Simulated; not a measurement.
# Which method gave which barrier?

Saddle point of CH8ClNSi, singlet (CH₅ClSi ([CH3][SiH2][Cl]) + NH₃ → SiNH₄Cl ([NH2][SiH2][Cl]) + CH₄; bonds formed: Si1–N7, C2–H6; bonds broken: Si1–C2, H6–N7), PBE0-D4/def2-TZVP structure:

```
atom    x (Å)    y (Å)    z (Å)
 Si1  -0.8646   0.2856  -0.3577
  C2   0.5157  -1.1377   0.6133
  H3  -0.9358   0.2127  -1.8344
  H4  -1.5972   1.1986   0.5495
 Cl5  -2.3300  -1.2960  -0.1100
  H6   0.8183   0.0445   0.2101
  N7   0.6868   1.3512  -0.3680
  H8  -0.0713  -1.2952   1.5158
  H9   1.5778  -1.1329   0.9062
 H10   0.3743  -1.9556  -0.0895
 H11   1.1193   1.5541  -1.2584
 H12   0.7066   2.1707   0.2231
```

Basis: def2-TZVPP, with def2-QZVPP for the basis limit; cores frozen in the correlated methods. Extrapolation: Hartree–Fock as exp(−7.88 √X), correlation as X^−2.97. Four methods, as single points on the PBE0-D4 structures, gave these electronic barriers from the start structure: 53.68, 55.54, 57.49, 74.85 kcal/mol.

Task: The methods were, in alphabetical order, BLYP-D4, HF, MP2, r2SCAN-D4. Which gave which? (Judge from chemistry; the calculation decides.)

Result: The calculation gives: r2SCAN-D4 53.68; BLYP-D4 55.54; MP2 57.49; HF 74.85 kcal/mol. For comparison, CCSD(T) at an estimated basis limit (MP2 extrapolated from triple and quadruple zeta, plus CCSD(T) − MP2 in triple zeta) gives 58.53 kcal/mol.

No T1 diagnostic of these runs exceeds 0.010.

Labels in which every atom is bracketed show which atoms are joined, not bond orders.

For scale, one of the runs: CCSD(T)/def2-TZVPP, 258 basis functions, launched by `dft run in.yaml --threads 4 --pin off --events-out ev --progress --plain --max-ram 9574MiB`. Time: 110 s of wall clock on 4 CPU threads of an Arm Neoverse V2; the host was shared. Peak host memory: 5.7 GiB.
